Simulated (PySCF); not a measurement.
Record of a relaxation.

Compound: ZnMe2(tmeda), C8H22N2Zn (singlet state).
Bonds: Zn1–C2, Zn1–C6, Zn1–N10, Zn1–N15, N10–C11, N10–C12, N10–C13, C13–C14, C14–N15, N15–C16, N15–C17. Hydrogens: H3, H4, H5 on C2; H7, H8, H9 on C6; H18, H19, H20 on C11; H21, H22, H23 on C12; H24, H25 on C13; H26, H27 on C14; H28, H29, H30 on C16; H31, H32, H33 on C17.

Computed by this run: PBE0-D3(BJ)/def2-SVP geometry optimisation, gas phase in PySCF 2.14.0; density fitting, grid level 1; the optimiser is geomeTRIC in internal coordinates, started from a GFN2-xTB structure with every atom displaced at random (about 0.03 Å). 4 of its 8 geometries are shown. The frame can shift and turn from step to step; on so coarse a grid that alone can change the energy by a few meV, and forces under 0.02 eV/Å are noise.

Step 0: E = -60018.2811 eV, largest atomic force 10.582 eV/Å
```
atom  x, y, z in Å  |  force x, y, z in eV/Å
Zn1     1.248   -0.077    0.858   -0.522   0.328   0.202
C2      0.535   -0.030    2.804    0.221   1.145  -0.580
H3     -0.591    0.011    2.889    0.874   0.184   0.078
H4      1.035    0.836    3.369   -0.877  -0.868  -0.610
H5      0.871   -0.928    3.311    0.105  -0.592   0.388
C6      2.826    0.035   -0.401    0.561  -0.716   1.429
H7      2.609   -0.031   -1.450   -0.325   0.164  -1.101
H8      3.554   -0.802   -0.227   -0.429   0.283   0.048
H9      3.435    0.934   -0.209   -0.143   0.169  -0.123
N10    -0.358    1.495   -0.225   -0.901   0.336  -1.205
C11    -1.288    2.126    0.712    0.092   0.222  -0.984
C12     0.414    2.540   -0.936   -1.571  -1.557  -2.727
C13    -1.161    0.701   -1.239    8.530  -4.777   4.050
C14    -1.546   -0.665   -0.596    1.695   0.421  -0.617
N15    -0.367   -1.535   -0.246   -0.814   2.999  -0.424
C16     0.235   -2.091   -1.396    1.193  -0.625  -1.279
C17    -0.764   -2.507    0.681   -0.352  -2.240   1.032
H18    -1.999    2.820    0.193    0.303  -0.122   0.127
H19    -0.694    2.690    1.412    0.167   0.395   0.702
H20    -1.896    1.403    1.248   -0.003  -0.402   0.269
H21    -0.314    3.196   -1.568    1.090  -0.726   0.774
H22     1.145    2.018   -1.652   -0.864   0.750   0.924
H23     0.959    3.175   -0.295    0.819   0.846   1.270
H24    -0.436    0.503   -2.083   -0.818   0.119   0.531
H25    -1.929    1.154   -1.568   -6.404   3.981  -2.624
H26    -2.172   -1.151   -1.345   -0.473  -0.604  -0.097
H27    -2.097   -0.547    0.334   -0.369   0.260   0.173
H28    -0.456   -2.777   -1.888   -0.501  -0.414  -0.477
H29     1.115   -2.731   -1.136   -0.274   0.652  -0.025
H30     0.546   -1.338   -2.168   -0.091  -0.394   0.797
H31    -1.555   -3.207    0.260    0.342   0.451   0.280
H32     0.112   -3.181    0.906   -0.619   0.595   0.171
H33    -1.161   -2.049    1.616    0.357  -0.263  -0.369
```

Step 2: E = -60019.5458 eV, largest atomic force 0.387 eV/Å
```
atom  x, y, z in Å  |  force x, y, z in eV/Å
Zn1     1.195   -0.032    0.839   -0.344   0.095  -0.151
C2      0.554   -0.015    2.737    0.043  -0.226  -0.210
H3     -0.540    0.054    2.860   -0.057  -0.004   0.012
H4      0.988    0.836    3.280    0.051   0.126   0.109
H5      0.878   -0.924    3.277   -0.022   0.058  -0.006
C6      2.785    0.045   -0.371   -0.091  -0.085  -0.107
H7      2.558    0.030   -1.455    0.002   0.015   0.096
H8      3.472   -0.801   -0.193    0.013  -0.014   0.013
H9      3.377    0.958   -0.185   -0.009   0.018   0.004
N10    -0.374    1.464   -0.269    0.014   0.034   0.009
C11    -1.230    2.094    0.725    0.114  -0.147  -0.063
C12     0.426    2.471   -0.950    0.021  -0.105   0.283
C13    -1.123    0.644   -1.222    0.123   0.097   0.339
C14    -1.545   -0.692   -0.631    0.313  -0.107   0.097
N15    -0.394   -1.517   -0.263    0.096   0.127   0.145
C16     0.273   -2.111   -1.405   -0.139  -0.084  -0.009
C17    -0.740   -2.531    0.717   -0.029   0.035  -0.075
H18    -1.933    2.814    0.262   -0.053   0.037  -0.004
H19    -0.609    2.629    1.460   -0.031  -0.037  -0.025
H20    -1.805    1.340    1.278   -0.010  -0.001  -0.006
H21    -0.196    3.171   -1.533   -0.113   0.154  -0.095
H22     1.145    1.989   -1.619    0.106  -0.067  -0.077
H23     0.994    3.050   -0.203   -0.031  -0.044  -0.094
H24    -0.457    0.459   -2.074   -0.024   0.032  -0.169
H25    -2.013    1.192   -1.603    0.058  -0.100  -0.024
H26    -2.206   -1.229   -1.345   -0.020   0.058   0.011
H27    -2.130   -0.521    0.284   -0.055  -0.011  -0.018
H28    -0.376   -2.844   -1.934    0.039   0.062   0.025
H29     1.184   -2.626   -1.074    0.034  -0.016   0.020
H30     0.586   -1.340   -2.116    0.028   0.075  -0.088
H31    -1.490   -3.252    0.332   -0.054  -0.018  -0.023
H32     0.156   -3.101    0.996    0.067   0.007   0.014
H33    -1.130   -2.057    1.625   -0.037   0.035   0.067
```

Step 5: E = -60019.5947 eV, largest atomic force 0.023 eV/Å
```
atom  x, y, z in Å  |  force x, y, z in eV/Å
Zn1     1.119   -0.010    0.796    0.011   0.019  -0.008
C2      0.520   -0.016    2.708    0.002   0.001  -0.009
H3     -0.575    0.028    2.861    0.000  -0.005  -0.001
H4      0.941    0.843    3.260   -0.009   0.001   0.002
H5      0.871   -0.916    3.243    0.009  -0.004  -0.002
C6      2.729    0.041   -0.397    0.009  -0.009   0.019
H7      2.514    0.044   -1.481   -0.007   0.000  -0.003
H8      3.400   -0.818   -0.220   -0.005  -0.002   0.001
H9      3.337    0.942   -0.199    0.004  -0.003  -0.007
N10    -0.336    1.479   -0.251   -0.009   0.006   0.005
C11    -1.209    2.084    0.738   -0.018   0.006   0.003
C12     0.457    2.492   -0.924   -0.001   0.005  -0.021
C13    -1.063    0.642   -1.197    0.001  -0.011  -0.008
C14    -1.467   -0.695   -0.599   -0.009   0.002   0.000
N15    -0.320   -1.514   -0.228   -0.013  -0.005   0.000
C16     0.326   -2.118   -1.380    0.015   0.007   0.015
C17    -0.680   -2.525    0.752    0.000  -0.004  -0.004
H18    -1.921    2.799    0.275    0.004  -0.002   0.001
H19    -0.607    2.616    1.487    0.001  -0.002   0.000
H20    -1.779    1.316    1.275   -0.006  -0.001   0.001
H21    -0.171    3.198   -1.505    0.004  -0.007   0.009
H22     1.181    2.013   -1.596    0.002   0.003  -0.008
H23     1.025    3.069   -0.180    0.003   0.001   0.006
H24    -0.410    0.474   -2.067    0.001   0.000   0.003
H25    -1.968    1.158   -1.583    0.008   0.002   0.014
H26    -2.130   -1.229   -1.312    0.003  -0.002  -0.005
H27    -2.063   -0.524    0.310   -0.003   0.000  -0.002
H28    -0.341   -2.839   -1.895   -0.006  -0.003   0.003
H29     1.236   -2.642   -1.059    0.000   0.002  -0.001
H30     0.639   -1.349   -2.098   -0.001   0.004   0.001
H31    -1.434   -3.237    0.359    0.007   0.001   0.000
H32     0.216   -3.095    1.039    0.001   0.003   0.000
H33    -1.072   -2.043    1.657   -0.001   0.000  -0.004
```

Step 7: E = -60019.5958 eV, largest atomic force 0.023 eV/Å
```
atom  x, y, z in Å  |  force x, y, z in eV/Å
Zn1     1.120    0.007    0.796    0.004  -0.004  -0.006
C2      0.522   -0.011    2.707   -0.018   0.002   0.015
H3     -0.573    0.000    2.860    0.004  -0.004  -0.004
H4      0.916    0.857    3.267    0.000   0.003  -0.007
H5      0.898   -0.903    3.240    0.005   0.003  -0.009
C6      2.730    0.039   -0.396   -0.006   0.007  -0.008
H7      2.510    0.054   -1.479    0.003   0.003   0.002
H8      3.381   -0.838   -0.228   -0.003  -0.004   0.006
H9      3.362    0.923   -0.194    0.000  -0.001  -0.001
N10    -0.348    1.479   -0.255    0.018  -0.003   0.008
C11    -1.224    2.078    0.737   -0.003   0.005  -0.001
C12     0.443    2.496   -0.926   -0.010  -0.002   0.011
C13    -1.073    0.640   -1.200    0.006  -0.008  -0.010
C14    -1.468   -0.701   -0.605    0.004   0.007   0.005
N15    -0.316   -1.508   -0.226    0.007  -0.010   0.001
C16     0.344   -2.107   -1.372   -0.011   0.004   0.006
C17    -0.668   -2.521    0.753    0.002   0.005  -0.005
H18    -1.931    2.799    0.277   -0.002   0.002  -0.002
H19    -0.622    2.603    1.492   -0.002  -0.001   0.001
H20    -1.798    1.308    1.265    0.007   0.005  -0.001
H21    -0.189    3.208   -1.495   -0.005   0.003  -0.004
H22     1.160    2.022   -1.610   -0.001  -0.004   0.005
H23     1.018    3.065   -0.182    0.001   0.001   0.001
H24    -0.422    0.480   -2.073    0.002  -0.010   0.002
H25    -1.982    1.151   -1.581   -0.008   0.009   0.001
H26    -2.122   -1.240   -1.323    0.005  -0.004   0.001
H27    -2.072   -0.535    0.300   -0.003  -0.003  -0.004
H28    -0.311   -2.839   -1.887    0.001  -0.001  -0.004
H29     1.260   -2.618   -1.045    0.002   0.003   0.000
H30     0.649   -1.337   -2.092    0.002   0.000  -0.004
H31    -1.404   -3.249    0.355   -0.002  -0.002   0.000
H32     0.235   -3.073    1.053    0.002   0.001   0.003
H33    -1.080   -2.044    1.652   -0.001  -0.003   0.003
```

Problem. Summarise the path.

Solution. The energy falls by 126.85 kJ/mol from step 0 to step 7; nine tenths of that is first reached at step 1. It falls at every step. The largest force goes from 10.582 to 0.023 eV/Å. Among the bonds Zn1–N10 changes most, from 2.494 to 2.329 Å; the atoms move by 0.111 Å rms after alignment.

What follows is the cost of the whole optimisation. On Intel Xeon 6975P-C, 2 threads, no GPU, shared host with 192 logical CPUs at a one-minute load of 80, this took 3.5 min wall, 8.0 min CPU and 2.4 GiB of memory at its peak.
